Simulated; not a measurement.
Reactions of C$_{2}$H$_{7}$BOSi (`C=C(O)B[SiH3]`).

Isolated molecules relaxed with PBE0-D4/def2-TZVP; ΔE leaves out vibrations. CCSD(T)/CBS is the MP2 limit (def2-TZVPP, def2-QZVPP) plus CCSD(T) − MP2 in def2-TZVPP, frozen cores. This one scheme is used for every species, atoms too. No spin–orbit coupling; open shells (•) take unrestricted orbitals. Spin–orbit coupling would lower the free atoms: a little for B, C, O, Si. One conformer a species, not always the lowest.

Question: Order these by ΔE at CCSD(T)/CBS, lowest first. (Best estimate.)
A. `C=C(O)B[SiH3]` → B• + 2 C• + 7 H• + O• + Si•
B. `C=C(O)B[SiH3]` → `BC(=C)O` + `[SiH2]`
C. `C=C(O)B[SiH3]` + `NBF` → `FBN[SiH3]` + `BC(=C)O`
D. `C=C(O)B[SiH3]` + H₂ → `BC(=C)O` + SiH₄
E. `C=C(O)B[SiH3]` + `O[Si](O)(O)F` → `O[Si](O)(F)O[SiH3]` + `BC(=C)O`
F. `C=C(O)B[SiH3]` → `CC1([SiH3])BO1`
G. `C=C(O)B[SiH3]` + `B[SiH2]N` → `B[SiH2]N[SiH3]` + `BC(=C)O`

Answer: E (-28.5 kcal/mol), F (-21.9 kcal/mol), G (-16.6 kcal/mol), C (-13.6 kcal/mol), D (-8.3 kcal/mol), B (+52.9 kcal/mol), A (+1048.8 kcal/mol).

Largest T1 diagnostic: 0.015, for `CC1([SiH3])BO1`.

Wall-clock times of runs on species here (2 to 12 atoms): PBE0-D4/def2-TZVPP single point (12 runs), 0.05 to 15 s each; PBE0-D4/def2-TZVP vibrational analysis (10 runs), 0.15 s to 6.5 min each. They ran on 2 to 4 threads of various AMD EPYC, Arm Neoverse and Intel Xeon processors (where recorded). Some hosts were shared with other jobs. The program was a development build.
